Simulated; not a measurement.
Values are calculated unless marked as measured or tabulated.
Ni18+, 10 electrons, occupied as [He] 2s1.75 2p6 3s0.25 (fractional occupations, a model configuration).

Level of theory: scalar-relativistic Kohn-Sham, LDA (Slater exchange, VWN5 correlation), spin-unpolarised, spherical densities, point nucleus (a radial shooting solver on a logarithmic mesh with Libxc functionals).

Energy parts (eV):
total: -36418.697
kinetic: 36975.828
electron-nucleus: -79217.127
Hartree: 6938.786
exchange-correlation: -1116.184

Orbitals (lengths in bohr, moments of r in powers of bohr; r(90%) holds 90 % of the orbital's charge):
| orbital | occ. | eigenvalue (eV) | r(90%) |
|---|---|---|---|
| 1s | 2 | -8895.649 | 0.0967 |
| 2s | 1.75 | -1633.951 | 0.371 |
| 2p | 6 | -1506.140 | 0.342 |
| 3s | 0.25 | -627.5382 | 0.868 |

The highest occupied level is 3s at -627.54 eV. Summed over all electrons, <r^2> = 0.5519 bohr^2, which gives a Langevin (diamagnetic) susceptibility term of -0.437 x 10^-6 cm^3/mol. The density falls to 0.001 e/bohr^3 at r = 1.18 bohr.

Run time: the calculation behind this needed 0.03 s of wall time on one thread (processor not recorded).
